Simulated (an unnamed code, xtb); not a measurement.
Molecule: CH$_{3}$Si, net charge 0, doublet state. It need not be the lowest isomer of its formula. SMILES: C[Si]

Atoms: C1, Si2, H3, H4, H5. Bonds: C1-Si2, C1-H3, C1-H4, C1-H5.

Optimised bond lengths (Å) and angles (degrees) at several levels: GFN-FF with xtb; GFN1-xTB with xtb; GFN2-xTB with xtb; SVWN5/def2-TZVP with the unnamed code; r2SCAN/def2-TZVP with the unnamed code; B3LYP-D3(BJ)/def2-TZVP with the unnamed code; MP2/def2-TZVP with the unnamed code.

| coordinate | GFN-FF | GFN1-xTB | GFN2-xTB | SVWN5/def2-TZVP | r2SCAN/def2-TZVP | B3LYP-D3(BJ)/def2-TZVP | MP2/def2-TZVP |
|---|---|---|---|---|---|---|---|
| C1-Si2 | 1.803 | 1.949 | 1.943 | 1.869 | 1.887 | 1.898 | 1.897 |
| C1-H3 | 1.088 | 1.097 | 1.091 | 1.116 | 1.105 | 1.103 | 1.104 |
| C1-H4 | 1.088 | 1.097 | 1.092 | 1.103 | 1.094 | 1.093 | 1.092 |
| Si2-C1-H3 | 110.5 | 112.6 | 111.6 | 100.8 | 102.8 | 104.1 | 102.3 |
| Si2-C1-H4 | 110.6 | 112.7 | 111.6 | 116.2 | 115.4 | 114.7 | 115.4 |
